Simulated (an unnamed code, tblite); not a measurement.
Removing and adding an electron: MoO2(NHtBu)2 (C₈H₂₀MoN₂O₂). The state is a singlet with charge 0. Geometry: PBE-D4/def2-SVP. The unnamed code, gas phase; energy differences of separate SCF runs; the oxidised species was run as a doublet alone; the reduced species was run as a doublet alone.

Cartesian coordinates in Å:
```
Mo -1.3554 -1.0921 -0.0780
O -2.2839 0.0004 0.8615
O -2.1742 -2.5186 -0.5430
N 0.1901 -1.6904 0.9524
C 0.9167 -1.1747 2.1310
C 0.3135 -1.8032 3.4052
C 2.3980 -1.5743 1.9914
C 0.7946 0.3548 2.1939
H 0.4549 -2.6660 0.7596
H 0.8572 -1.4701 4.3133
H -0.7519 -1.5146 3.5090
H 0.3667 -2.9106 3.3612
H 2.5103 -2.6783 1.9429
H 2.9873 -1.2162 2.8599
H 2.8349 -1.1410 1.0691
H -0.2666 0.6699 2.2437
H 1.2585 0.8225 1.3019
H 1.3126 0.7436 3.0929
N -0.8183 -0.2277 -1.7430
C -0.7165 1.1714 -2.2070
C -0.4512 2.1025 -1.0150
C 0.4522 1.2587 -3.2073
C -2.0392 1.5663 -2.8979
H -0.7650 -0.8785 -2.5385
H -0.4021 3.1556 -1.3561
H -1.2553 2.0217 -0.2569
H 0.5143 1.8542 -0.5296
H 1.4043 0.9603 -2.7237
H 0.5646 2.2919 -3.5943
H 0.2818 0.5915 -4.0789
H -2.8811 1.5068 -2.1790
H -2.2611 0.8837 -3.7441
H -1.9906 2.6008 -3.2964
```

In the def2 sets Mo takes a core potential; there is no spin–orbit coupling. The xTB rows come from tblite.

| level | −HOMO (eV) | vertical IE (eV) | −LUMO (eV) | vertical EA (eV) | HOMO–LUMO gap (eV) | IE − EA (eV) |
| --- | --- | --- | --- | --- | --- | --- |
| GFN1-xTB | 10.89 | 13.47 | 7.33 | 4.72 | 3.56 | 8.75 |
| GFN2-xTB | 10.01 | 12.64 | 6.39 | 3.56 | 3.62 | 9.09 |

Task: Estimate the rows for PBE-D4/def2-SVP, PBE0-D4/def2-SVP.

Result: 
```csv
level,−HOMO (eV),vertical IE (eV),−LUMO (eV),vertical EA (eV),HOMO–LUMO gap (eV),IE − EA (eV),remarks
PBE-D4/def2-SVP,5.40,7.87,2.49,-0.34,2.91,8.20,HOMO above zero (-1 doublet)
PBE0-D4/def2-SVP,6.70,8.18,1.74,0.05,4.96,8.13,HOMO above zero (-1 doublet)
```

   A HOMO above zero means that the electron is unbound at that level or that self-interaction error raises the level; the energy of removing that electron tells which. Raw xTB energy differences between charge states are shifted by several eV; the methods need an empirical correction for them. Sets without diffuse functions give affinities that are too small. A negative affinity means that the extra electron isn't bound; its size then hangs on the basis.

Wall times with 33 atoms in the input: PBE-D4/def2-SVP single point in the unnamed code (3 runs), 5 to 13 s each on 4 threads; PBE0-D4/def2-SVP single point in the unnamed code (3 runs), 9.5 s to 2.1 min each on 4 threads. They ran on Intel Xeon Platinum 8488C. Each time covers all that its run computed. The hosts were shared, and the unnamed code was a development build.
